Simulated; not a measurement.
Coupled-cluster diagnostics for the cluster Ti2Cl2.

Geometry of the singlet (PBE-D4/def2-SVP):

Cartesian coordinates in Å:
```
Ti 0.601 0.397 0.679
Ti -0.621 -0.757 -0.147
Cl 2.028 2.085 1.098
Cl -2.008 -1.725 -1.631
```

Correlated methods freeze 20 core orbitals; core or outer-core shells of Ti are correlated, in sets that lack core-valence functions. Another isomer (triplet) lies 0.51 eV lower at PBE0-D4/def2-TZVP; other spin states weren't run for this one.

Task: Estimate the CCSD(T) correlation energy, the shares of MP2 and (T), T1 and the reference's ⟨S²⟩ for: charge 0, singlet, own geometry in def2-TZVPP; and the rough time on 4 threads of Arm Neoverse V1 on a shared host.

Result: 
```json
{"state": "charge 0, singlet, own geometry", "basis": "def2-TZVPP", "correlation (eV)": "-36.683", "MP2 share (%)": "97.8", "(T) share (%)": "6.2", "T1": "0.040", "⟨S²⟩ (pure)": "0.00 (0.00)", "wall time": "5.3 min", "remarks": "flagged by the program, restricted SCF unstable"}
```
Customary marks for T1 are 0.02 (closed shells), 0.045 (open shells) and about 0.05 (3d metals). T1 exceeds 0.02 in 1 of 1 rows and 0.045 in 0; the higher it lies, the less the single-reference result can be trusted.
